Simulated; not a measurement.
Polarisabilities and homonuclear dispersion coefficients (atomic units). All-electron calculation, scalar-relativistic Kohn-Sham, LDA (Slater exchange, Perdew-Wang correlation), spin-polarised, spherical densities, finite nucleus; open shells are filled with parallel spins first (spin-orbit coupling, left out, can overturn this in heavy ions); Fermi nuclear charge, rms radius of each element as measured or else 0.836 A^(1/3) + 0.57 fm. Program: a radial shooting solver on a logarithmic mesh with Libxc functionals. Response by self-consistent Sternheimer equations with the Hartree and adiabatic LDA kernel, the relativistic mass of each level held fixed and spin-orbit coupling left out. For heavy and open-shell atoms this level of theory can miss by tens of per cent. "Uncoupled" leaves out the induced potential. Quadrupole and octupole values are given only where no p, d or f shell is open.

species      configuration  alpha1 (bohr^3)  alpha1, uncoupled  alpha2 (bohr^5)  alpha3 (bohr^7)     C6      C8  recommended alpha1
Ra                [Rn] 7s2            218.4              377.9             6990           188400   4159  619100           246 +/- 4
Ta       [Xe] 4f14 5d3 6s2            77.30              160.4                -                -  967.6       -           74 +/- 20
Rb+                   [Kr]            9.461              14.84            38.43            335.1  57.59    1278                   -
Sc            [Ar] 3d1 4s2            114.7              220.3                -                -   1398       -           97 +/- 10
Es           [Rn] 5f11 7s2            113.6              205.5                -                -   1597       -          118 +/- 20

Recommended values: Schwerdtfeger and Nagle, table of static dipole polarisabilities (2023 update), measured or computed.

Cost: 5 timed runs behind this needed 0.62 to 2.1 s of wall time each (median 1.6 s), on one thread (processor not recorded).
